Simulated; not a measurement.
Born–Oppenheimer molecular dynamics of H₆InNO₃ (11 atoms, charge 0, multiplicity 1). It starts from a rough guess of a transition structure, not a stationary point.

Computed with UHF/def2-SVP.

| Item | Value |
| --- | --- |
| ensemble | NVE (velocity Verlet) |
| time step | 0.5 fs |
| steps asked | 150 |
| starting velocities drawn for | 600 K |
| seed | 917716 |

Frames 5 fs apart, positions in Å.

Velocities at 0.0 fs (Å/ps):

```
In -0.03 -0.31 2.26
O 1.33 4.07 4.03
O 1.09 -5.37 -4.93
O -0.93 1.77 -0.71
H -7.05 12.43 -29.48
N 2.26 4.81 -10.50
H -0.01 -35.26 11.88
H -26.44 22.61 -42.89
H 8.03 2.31 -31.93
H 12.68 -30.71 6.51
H -38.70 -10.97 -0.22
```

```xyz
11
Properties=species:S:1:pos:R:3 time_fs=0.0 energy_less_start_eV=0.000 T=600
In -0.403 -0.622 0.382
O 1.490 -0.087 -1.047
O 0.309 -1.712 1.837
O -2.130 -1.211 -0.321
H 0.943 1.029 -0.752
N 0.022 1.775 -0.122
H 1.336 -0.225 -1.982
H 1.264 -1.649 1.822
H -2.452 -1.901 0.261
H 0.321 2.406 0.609
H -0.702 2.197 -0.687
11
Properties=species:S:1:pos:R:3 time_fs=5.0 energy_less_start_eV=0.104 T=512
In -0.401 -0.621 0.391
O 1.481 -0.063 -1.022
O 0.313 -1.738 1.815
O -2.134 -1.198 -0.328
H 0.863 1.096 -0.823
N 0.032 1.774 -0.180
H 1.367 -0.407 -1.899
H 1.258 -1.574 1.663
H -2.477 -1.974 0.132
H 0.366 2.289 0.622
H -0.794 2.141 -0.607
11
Properties=species:S:1:pos:R:3 time_fs=10.0 energy_less_start_eV=0.010 T=596
In -0.397 -0.615 0.396
O 1.446 -0.048 -0.988
O 0.333 -1.761 1.796
O -2.145 -1.188 -0.337
H 0.670 1.277 -0.770
N 0.040 1.726 -0.229
H 1.461 -0.566 -1.781
H 1.238 -1.649 1.682
H -2.500 -1.984 -0.049
H 0.387 2.241 0.546
H -0.828 2.172 -0.524
11
Properties=species:S:1:pos:R:3 time_fs=15.0 energy_less_start_eV=-0.316 T=874
In -0.390 -0.606 0.396
O 1.390 -0.062 -0.946
O 0.357 -1.781 1.783
O -2.155 -1.168 -0.348
H 0.754 1.381 -1.057
N -0.006 1.681 -0.224
H 1.626 -0.700 -1.622
H 1.334 -1.816 1.809
H -2.534 -2.051 -0.199
H 0.504 2.255 0.456
H -0.761 2.212 -0.588
11
Properties=species:S:1:pos:R:3 time_fs=20.0 energy_less_start_eV=-0.472 T=1009
In -0.380 -0.594 0.390
O 1.323 -0.108 -0.904
O 0.391 -1.799 1.777
O -2.163 -1.146 -0.359
H 0.504 1.459 -0.920
N -0.049 1.642 -0.222
H 1.819 -0.764 -1.371
H 1.296 -1.989 1.959
H -2.484 -2.031 -0.333
H 0.552 2.233 0.309
H -0.721 2.289 -0.646
11
Properties=species:S:1:pos:R:3 time_fs=25.0 energy_less_start_eV=-0.637 T=1149
In -0.365 -0.583 0.381
O 1.252 -0.182 -0.862
O 0.417 -1.816 1.776
O -2.165 -1.114 -0.367
H 0.517 1.232 -1.093
N -0.124 1.642 -0.198
H 1.969 -0.786 -1.049
H 1.260 -2.077 2.043
H -2.393 -2.012 -0.415
H 0.567 2.208 0.306
H -0.772 2.317 -0.570
11
Properties=species:S:1:pos:R:3 time_fs=30.0 energy_less_start_eV=-0.547 T=1075
In -0.350 -0.575 0.370
O 1.193 -0.274 -0.825
O 0.424 -1.825 1.774
O -2.159 -1.072 -0.370
H 0.265 1.177 -0.839
N -0.185 1.652 -0.200
H 2.008 -0.745 -0.706
H 1.306 -2.098 2.087
H -2.279 -2.038 -0.474
H 0.517 2.102 0.341
H -0.914 2.289 -0.448
11
Properties=species:S:1:pos:R:3 time_fs=35.0 energy_less_start_eV=-0.448 T=988
In -0.335 -0.570 0.361
O 1.160 -0.375 -0.802
O 0.422 -1.828 1.774
O -2.145 -1.032 -0.369
H 0.230 1.153 -1.058
N -0.265 1.674 -0.164
H 1.966 -0.684 -0.423
H 1.290 -2.006 2.041
H -2.170 -1.946 -0.509
H 0.470 2.078 0.402
H -1.081 2.260 -0.385
11
Properties=species:S:1:pos:R:3 time_fs=40.0 energy_less_start_eV=-0.729 T=1230
In -0.325 -0.569 0.357
O 1.169 -0.475 -0.804
O 0.405 -1.823 1.773
O -2.126 -0.988 -0.363
H 0.047 1.569 -0.982
N -0.340 1.671 -0.146
H 1.931 -0.628 -0.254
H 1.326 -1.869 1.968
H -2.136 -1.917 -0.560
H 0.348 2.175 0.385
H -1.118 2.237 -0.293
11
Properties=species:S:1:pos:R:3 time_fs=45.0 energy_less_start_eV=-0.577 T=1099
In -0.319 -0.570 0.356
O 1.224 -0.571 -0.830
O 0.381 -1.809 1.777
O -2.108 -0.945 -0.356
H 0.002 1.888 -1.145
N -0.416 1.678 -0.112
H 1.957 -0.608 -0.239
H 1.347 -1.701 1.866
H -2.189 -1.872 -0.626
H 0.195 2.317 0.399
H -1.298 2.274 -0.121
11
Properties=species:S:1:pos:R:3 time_fs=50.0 energy_less_start_eV=-0.961 T=1426
In -0.315 -0.574 0.356
O 1.301 -0.659 -0.867
O 0.362 -1.785 1.788
O -2.101 -0.908 -0.353
H -0.219 1.948 -0.980
N -0.489 1.738 -0.100
H 2.090 -0.639 -0.346
H 1.259 -1.609 1.790
H -2.285 -1.749 -0.664
H 0.059 2.338 0.490
H -1.392 2.066 0.053
11
Properties=species:S:1:pos:R:3 time_fs=55.0 energy_less_start_eV=-0.832 T=1316
In -0.309 -0.579 0.354
O 1.380 -0.740 -0.902
O 0.337 -1.752 1.808
O -2.108 -0.864 -0.353
H -0.366 1.978 -1.105
N -0.566 1.800 -0.054
H 2.255 -0.710 -0.529
H 1.293 -1.609 1.790
H -2.409 -1.706 -0.717
H -0.007 2.335 0.601
H -1.610 1.839 0.151
```

Of the whole run (75 fs, mean temperature of the second half 1288 K): The conserved energy stayed within 0.62 meV per atom of its start (net change -0.4 meV per atom), so the integration is sound. The system heated up, since it started high on the potential surface and ran downhill. A run of 0.075 ps of so small a system gives no equilibrium averages. The orbitals stay closed-shell, which can raise the energy where a bond breaks towards radicals; this wasn't checked here.

Run time: 12 min on 2 CPU threads of a shared host.
